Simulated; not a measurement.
Results of a calculation; reference values are marked as such.
Numerical settings for the plutonium ion Pu+, [Rn] 5f6 7s1. Level of theory: scalar-relativistic Kohn-Sham, r2SCAN, spin-unpolarised, spherical densities, finite nucleus; meta-GGA in the generalised Kohn-Sham scheme; Fermi nuclear charge, rms radius 5.8948 fm (a radial shooting solver on a logarithmic mesh with Libxc functionals). The defaults (mesh step 0.008 in ln r, mesh end at 40 bohr or more with all orbitals vanishing there, Anderson mixing 0.5 over 9 steps, residual threshold near 1e-9 with the energy settled to 1e-9 hartree or 1e-11 of itself, here a cap of 85 iterations) give E = -29552.382 hartree and 5f at -7.917 eV in 13 iterations. Run on one thread of a shared host, so times are rough (Intel(R) Xeon(R) Platinum 8559C): 0.16 s of CPU time, 0.16 s wall, 13 iterations on 2398 mesh points. Changes against that run (0 stands for a change within the tolerance of the run):

setting                    iterations  converged  E (mhartree)  e(5f) (meV)  CPU (s)
mesh step in ln r 0.012            13        yes      +0.00848            0     0.11
mesh step in ln r 0.12              2         no      diverged            -        0
mesh step in ln r 0.02             13        yes       +0.0792            0     0.07
residual threshold 1e-13           32        yes             0     +0.00853     0.25
residual threshold 1e-05           12        yes             0      -0.0948     0.16
mixing 0.05                        21        yes             0       -0.067     0.27
linear mixing, mixing 0.8          85         no        +8e+03    -9.27e+04      1.6
linear mixing, mixing 0.5          22        yes      +0.00236      +0.0687     0.24
mixing history 20                  13        yes             0            0     0.16
iteration cap 3                     3         no          +288         +136     0.05

No run marked as converged misses the energy by more than 1 mhartree. A mesh that ends early acts as a hard wall.
